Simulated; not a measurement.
Values are calculated unless marked as measured or tabulated.
Neutral dubnium, 105 electrons, occupied as [Hg] 5f14 6p4 6d5 7s2 (not the ground configuration).

Level of theory: scalar-relativistic Kohn-Sham, LDA (Slater exchange, Perdew-Wang correlation), spin-unpolarised, spherical densities, finite nucleus; Fermi nuclear charge, rms radius 5.96 fm (estimated from 0.836 A^(1/3) + 0.57 fm) (a radial shooting solver on a logarithmic mesh with Libxc functionals).

Energy parts (hartree):
total: -39426.9963
kinetic: 49602.8736
electron-nucleus: -102775.4876
Hartree: 14330.1751
exchange-correlation: -584.5575

Orbitals (lengths in bohr, moments of r in powers of bohr; r(90%) holds 90 % of the orbital's charge):
| orbital | occ. | eigenvalue (hartree) | <r^4> | r(90%) | <r^2> |
|---|---|---|---|---|---|
| 1s | 2 | -5935.733 | 9.335e-08 | 0.0208 | 0.0001758 |
| 2s | 2 | -1171.676 | 0.00001187 | 0.0730 | 0.002578 |
| 2p | 6 | -918.8685 | 0.00001276 | 0.0743 | 0.002516 |
| 3s | 2 | -308.0995 | 0.0004188 | 0.177 | 0.01662 |
| 3p | 6 | -239.9087 | 0.0005661 | 0.192 | 0.01902 |
| 3d | 10 | -192.5339 | 0.0004479 | 0.181 | 0.01607 |
| 4s | 2 | -84.59235 | 0.007967 | 0.368 | 0.07478 |
| 4p | 6 | -62.45117 | 0.01207 | 0.409 | 0.09137 |
| 4d | 10 | -44.40863 | 0.01472 | 0.431 | 0.09852 |
| 4f | 14 | -26.75041 | 0.01415 | 0.429 | 0.09110 |
| 5s | 2 | -20.44638 | 0.1225 | 0.725 | 0.2967 |
| 5p | 6 | -13.20481 | 0.2151 | 0.836 | 0.3897 |
| 5d | 10 | -6.85628 | 0.3958 | 0.976 | 0.5158 |
| 6s | 2 | -3.26123 | 2.617 | 1.56 | 1.356 |
| 6p | 4 | -1.49911 | 7.015 | 2.00 | 2.169 |
| 5f | 14 | -1.05272 | 1.656 | 1.38 | 0.9389 |
| 7s | 2 | -0.26389 | 159.9 | 4.38 | 10.09 |
| 6d | 5 | -0.17073 | 76.50 | 3.59 | 6.250 |

The highest occupied level is 6d at -4.646 eV. The electron density at the nucleus is 2.126e+07 e/bohr^3 (large components only). Summed over all electrons, <r^2> = 87.34 bohr^2, which gives a Langevin (diamagnetic) susceptibility term of -69.2 x 10^-6 cm^3/mol. The density falls to 0.001 e/bohr^3 at r = 4.81 bohr.

Run time: the run behind this needed 0.25 s (wall time) on one thread (processor not recorded).
